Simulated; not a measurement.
Q: Hs+, 107 electrons, occupied as [Rn] 5f14 6d5 7s2 (the NIST ground configuration). Calculated with a radial shooting solver on a logarithmic mesh with Libxc functionals: Dirac Kohn-Sham, PBE, spin-unpolarised, spherical densities, point nucleus; open shells fill j = l - 1/2 first. Some entries of the table are withheld. Estimate them.

| orbital | occ. | eigenvalue (hartree) | <r> (bohr) |
|---|---|---|---|
| 1s1/2 | 2 | -6412.961 | 0.01044 |
| 2s1/2 | 2 | -1280.358 | 0.04296 |
| 2p1/2 | 2 | -1238.857 | 0.03382 |
| 2p3/2 | 4 | -913.0001 | 0.04655 |
| 3s1/2 | 2 | -339.3092 | 0.1134 |
| 3p1/2 | 2 | -320.8658 | 0.1055 |
| 3p3/2 | 4 | -242.6963 | 0.1282 |
| 3d3/2 | 4 | -216.2474 | 0.1095 |
| 3d5/2 | 6 | -202.3530 | 0.1158 |
| 4s1/2 | 2 | -94.89160 | (1) |
| 4p1/2 | 2 | -86.29673 | 0.2403 |
| 4p3/2 | 4 | -64.35978 | 0.2823 |
| 4d3/2 | 4 | (2) | (3) |
| 4d5/2 | 6 | (4) | (5) |
| 4f5/2 | 6 | -31.26079 | 0.2655 |
| 4f7/2 | 8 | -30.20165 | 0.2709 |
| 5s1/2 | 2 | -23.75774 | 0.4868 |
| 5p1/2 | 2 | -20.07254 | 0.4978 |
| 5p3/2 | 4 | -13.99587 | 0.5825 |
| 5d3/2 | 4 | -8.81637 | 0.6227 |
| 5d5/2 | 6 | -7.94416 | 0.6492 |
| 6s1/2 | 2 | -4.17988 | 1.025 |
| 6p1/2 | 2 | -2.95537 | 1.112 |
| 5f5/2 | 6 | -1.97538 | 0.7937 |
| 6p3/2 | 4 | -1.82984 | 1.362 |
| 5f7/2 | 8 | -1.81064 | 0.8144 |
| 7s1/2 | 2 | -0.57051 | 2.614 |
| 6d3/2 | 4 | -0.54838 | 1.898 |
| 6d5/2 | 1 | -0.47181 | 2.042 |

A: 
(1) 4s1/2 <r> (bohr): 0.2439
(2) 4d3/2 eigenvalue (hartree): -51.64465
(3) 4d3/2 <r> (bohr): 0.2742
(4) 4d5/2 eigenvalue (hartree): -47.98596
(5) 4d5/2 <r> (bohr): 0.2856

Cost: the calculation behind this took 0.21 s of wall time on one thread (processor not recorded).
